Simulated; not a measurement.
Values are calculated unless marked as measured or tabulated.
Pm+, configuration [Xe] 4f5 6s0.75 5d0.25 (fractional occupations, a model configuration). Level of theory: scalar-relativistic Kohn-Sham, LDA (Slater exchange, Perdew-Wang correlation), spin-polarised, spherical densities, point nucleus; open shells are filled with parallel spins first (spin-orbit coupling, left out, can overturn this in heavy ions) (a radial shooting solver on a logarithmic mesh with Libxc functionals).

Local quantities along the radius. ELF = 1/(1 + alpha^2) is the electron localisation function; alpha = (tau - tau_W)/tau_unif compares the Pauli kinetic energy density with that of the uniform gas (summed over spins); 4 pi r^2 rho is in e/bohr. tau is taken from the large components.

r (bohr)	ELF	alpha	4 pi r^2 rho
0.001301	0.999	0.02437	5.229
0.001777	0.999	0.02573	8.623
0.002409	0.999	0.02825	13.75
0.003265	0.999	0.03261	21.34
0.00446	0.998	0.04034	32.23
0.006045	0.997	0.05388	45.78
0.008192	0.994	0.07977	60.79
0.01119	0.982	0.1365	74.20
0.01517	0.933	0.2681	80.64
0.02056	0.740	0.5928	78.14
0.02808	0.404	1.214	71.80
0.03806	0.345	1.378	74.92
0.05158	0.586	0.8403	92.71
0.07047	0.746	0.5840	106.8
0.09551	0.583	0.8462	94.63
0.1294	0.335	1.408	79.23
0.1768	0.591	0.8327	90.00
0.2397	0.746	0.5841	84.57
0.3248	0.349	1.365	47.07
0.4437	0.375	1.291	37.95
0.6014	0.738	0.5952	41.97
0.815	0.526	0.9500	25.03
1.105	0.316	1.470	12.59
1.509	0.608	0.8035	8.418
2.045	0.562	0.8825	4.103
2.772	0.194	2.037	1.270
3.786	0.214	1.916	0.4091
5.132	0.476	1.049	0.1393
6.955	0.281	1.599	0.02242
9.501	0.013	8.721	0.001011

On this mesh the ELF has minima near r = 0.033, 0.13, 0.38, 1.1, 3.3 bohr, which separate the shells, and maxima near 0.070 (0.75), 0.24 (0.75), 0.60 (0.74), 1.8 (0.65), 5.1 (0.48).

Self-consistent cycle (total energy in hartree, residual of the potential): 1: -10012.10891, 4e+00; 2: -10013.22609, 2e+00; 3: -10013.43807, 4e-01; 4: -10013.42752, 2e-01; 5: -10013.43498, 6e-02; 6: -10013.43717, 3e-02; 7: -10013.43740, 1e-02; 8: -10013.43743, 4e-03; 9: -10013.43743, 5e-05; 10: -10013.43743, 6e-05; 11: -10013.43743, 7e-06; 12: -10013.43743, 4e-06; 13: -10013.43743, 9e-08; 14: -10013.43743, 3e-09.

Run time: the calculation behind this needed 0.29 s of wall time on one thread of Arm Neoverse V2. The host was shared, so the time is rough.
